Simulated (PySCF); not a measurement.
Ga2(mu-NH2)2(H)4 (Ga2H8N2), SMILES [NH2][GaH2].[NH2][GaH2] (of the two monomers; the molecule is their bridged dimer), neutral, multiplicity 1.

Geometry: TPSSh-D3(BJ)/def2-SVP. The isomer is the one that the SMILES or the coordinates give; other isomers of the formula were not compared.

Level of theory: IEF-PCM-ωB97X/def2-SVP in PySCF.

The values are the electrostatic part of the solvation free energy, E(continuum) − E(gas) at the gas-phase geometry, in a cavity of scaled van der Waals radii (PySCF's table); cavitation and dispersion terms are not included. A continuum can't describe solvent molecules that bind to the metal. In vacuum the orbital gap is 12.14 eV. The dipole moment in vacuum is 0.00 D.

Estimate the values in water (ε = 78.36), acetone (ε = 20.49), acetonitrile (ε = 35.69). (Estimate from the structure and the level; the computed values follow.)


```json
[
 {"solvent": "water", "ε": "78.36", "ΔG(elec) (kcal/mol)": "-6.5", "dipole (D)": "0.00", "gap (eV)": "12.21"},
 {"solvent": "acetone", "ε": "20.49", "ΔG(elec) (kcal/mol)": "-6.2", "dipole (D)": "0.00", "gap (eV)": "12.21"},
 {"solvent": "acetonitrile", "ε": "35.69", "ΔG(elec) (kcal/mol)": "-6.4", "dipole (D)": "0.00", "gap (eV)": "12.21"}
]
```
